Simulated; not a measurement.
Results of a calculation; reference values are marked as such.
Species: Os3+. Configuration: [Xe] 4f14 5d5. Level of theory: Dirac Kohn-Sham, PBE, spin-unpolarised, spherical densities, point nucleus; open shells are shared between the two j in proportion to 2j + 1 (a radial shooting solver on a logarithmic mesh with Libxc functionals).

Radial electron density D(r) = 4 pi r^2 rho(r):

| r (bohr) | D(r) (e/bohr) |
|---|---|
| 0.002761 | 36.94 |
| 0.003189 | 43.97 |
| 0.003683 | 51.83 |
| 0.004253 | 60.38 |
| 0.004912 | 69.43 |
| 0.005672 | 78.65 |
| 0.006499 | 87.09 |
| 0.007505 | 95.22 |
| 0.008668 | 101.9 |
| 0.01001 | 106.5 |
| 0.01156 | 108.7 |
| 0.01335 | 108.2 |
| 0.01542 | 105.4 |
| 0.01781 | 101.4 |
| 0.02057 | 97.64 |
| 0.02375 | 96.14 |
| 0.02743 | 98.56 |
| 0.03143 | 105.2 |
| 0.03629 | 115.9 |
| 0.04191 | 127.9 |
| 0.04841 | 137.2 |
| 0.0559 | 139.8 |
| 0.06456 | 134.4 |
| 0.07456 | 123.4 |
| 0.08611 | 112.7 |
| 0.09945 | 108.9 |
| 0.1148 | 114.4 |
| 0.1316 | 123.9 |
| 0.152 | 129.3 |
| 0.1755 | 121.9 |
| 0.2027 | 102.2 |
| 0.2341 | 80.50 |
| 0.2703 | 68.78 |
| 0.3122 | 70.73 |
| 0.3605 | 78.62 |
| 0.4164 | 80.80 |
| 0.4809 | 71.82 |
| 0.5554 | 55.39 |
| 0.6363 | 39.90 |
| 0.7348 | 28.33 |
| 0.8486 | 21.97 |
| 0.9801 | 18.31 |
| 1.132 | 15.04 |
| 1.307 | 11.43 |
| 1.51 | 7.877 |
| 1.743 | 4.934 |
| 2.013 | 2.828 |
| 2.325 | 1.481 |
| 2.664 | 0.7301 |
| 3.077 | 0.3031 |
| 3.553 | 0.1057 |
| 4.104 | 0.02945 |
| 4.739 | 0.006251 |
| 5.473 | 0.0009661 |

D(r) has 4 maxima, at r = 0.0120, 0.0546, 0.152, 0.400 bohr, and minima at 0.0236, 0.0979, 0.284 bohr, inside which lie 2.02, 11.07, 30.00 electrons.

Cost: the calculation behind this needed 0.24 s on one thread (processor not recorded).
